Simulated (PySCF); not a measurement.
States of one metal complex from SC-NEVPT2 in the d shell, PySCF, above the ground state:

```tsv
2S+1	degeneracy	energy / cm⁻¹	f (electric dipole)
3	1	0	–
3	3	3108	0
3	3	5371	3.0e-04
1	2	9298	–
1	3	12058	–
3	3	12988	1.7e-03
1	1	15465	–
1	3	16241	–
1	2	17534	–
1	3	18600	–
1	1	34033	–
```

**Question.** Which of these complexes, all computed at model or optimised geometries, gave the data?
A. NiCl2 (d8, linear)
B. [V(NCO)6]3- (d2, octahedral)
C. V(CH3)3 (d2, trigonal planar)
D. [TiBr4]2- (d2, tetrahedral)

**Answer.** D. [TiBr4]2- (d2, tetrahedral) has 3A2, then 3T2 at 3108, 3T1 at 5371 cm⁻¹ (NEVPT2). The others: [V(NCO)6]3- (d2, octahedral) has 3T1g-like, then 3T1g-like at 213, 1T2g-like at 11331 cm⁻¹ (NEVPT2); NiCl2 (d8, linear) has 3Σg-, then 3Πg at 953, 3Δg at 3263 cm⁻¹ (NEVPT2); V(CH3)3 (d2, trigonal planar) has 3A'', then 3A'' at 899, 3A' at 1537 cm⁻¹ (NEVPT2).

On [TiBr4]2-: The geometry is a model, and the complex may not exist in this form.

Cost: 4 timed runs behind this (inputs of 3 to 19 atoms) needed 3.3 s to 1.8 min of wall time each, on one thread of Arm Neoverse V1 or Arm Neoverse V2. The hosts were shared, so the times are rough.
